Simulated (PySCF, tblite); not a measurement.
Isomers of [C7H15P2]+ (charge +1). Computed values, GFN2-xTB/tblite, gas phase, harmonic and unscaled. Errors from tens to a few hundred cm⁻¹ against measured bands are possible. Modes of hydrogen on phosphorus can be 10 to 20 % off. One conformer each.

Electronic energies: PBE0/pcSseg-1 single points on the GFN2-xTB geometries (PySCF, gas phase).

```csv
SMILES,"electronic energy, lowest = 0 (kcal/mol)"
C1C[PH+](C2CC2)CCP1,16.2
CC[P@+]1(P)CC=C(C)C1,0.0
CC[P@+]1(CCP)C=C1C,49.5
C=CP(C)C[PH2+]C1CC1,44.8
```

Q: How do GFN2-xTB zero-point energies change the relative energies?

A: 
| SMILES | ZPE (kcal/mol) | of it from modes above 1550 cm⁻¹ | electronic (kcal/mol) | with ZPE, lowest = 0 (kcal/mol) | lowest mode (cm⁻¹) | rings |
| --- | --- | --- | --- | --- | --- | --- |
| CC[P@+]1(P)CC=C(C)C1 | 123.4 | 64.6 | 0.0 | 0.0 | 31 | 1 |
| C1C[PH+](C2CC2)CCP1 | 125.1 | 62.4 | 16.2 | 17.9 | 44 | 2 |
| C=CP(C)C[PH2+]C1CC1 | 122.0 | 65.7 | 44.8 | 43.4 | 25 | 1 |
| CC[P@+]1(CCP)C=C1C | 121.8 | 64.8 | 49.5 | 48.0 | 27 | 1 |

The zero-point energies span 3.3 kcal/mol, from `CC[P@+]1(CCP)C=C1C` to `C1C[PH+](C2CC2)CCP1`. The order is unchanged.

Q: And how do the electronic energies of GFN2-xTB itself compare?

A: `CC[P@+]1(P)CC=C(C)C1` 0.0; `C1C[PH+](C2CC2)CCP1` 18.0; `C=CP(C)C[PH2+]C1CC1` 52.2; `CC[P@+]1(CCP)C=C1C` 56.6 kcal/mol, lowest = 0. Against the energies above, taken from the same isomer `CC[P@+]1(P)CC=C(C)C1`, the largest difference is 7.4 kcal/mol.

Q: What do entropy and thermal enthalpy add at 298.15 K and 1 bar (rigid rotor, harmonic oscillator, one conformer each)?

A: 
| SMILES | point group | symmetry number | S (cal/(mol K)) | H − H(0) (kcal/mol) | ZPE + H − H(0) − TS (kcal/mol) |
| --- | --- | --- | --- | --- | --- |
| CC[P@+]1(P)CC=C(C)C1 | C1 | 1 | 111.2 | 8.52 | 98.7 |
| C1C[PH+](C2CC2)CCP1 | Cs | 1 | 102.3 | 7.35 | 101.9 |
| CC[P@+]1(CCP)C=C1C | C1 | 1 | 116.3 | 9.03 | 96.2 |

Not tabulated: `C=CP(C)C[PH2+]C1CC1` (lowest mode only 25 cm⁻¹).

Wall times with 24 atoms in the input, where recorded: PBE0/pcSseg-1 NMR shielding in PySCF (4 runs), 44 s to 3.8 min each. They ran on one thread of Arm Neoverse V1 (where recorded). The times give a sense of scale. Some hosts were shared, so the times are rough.
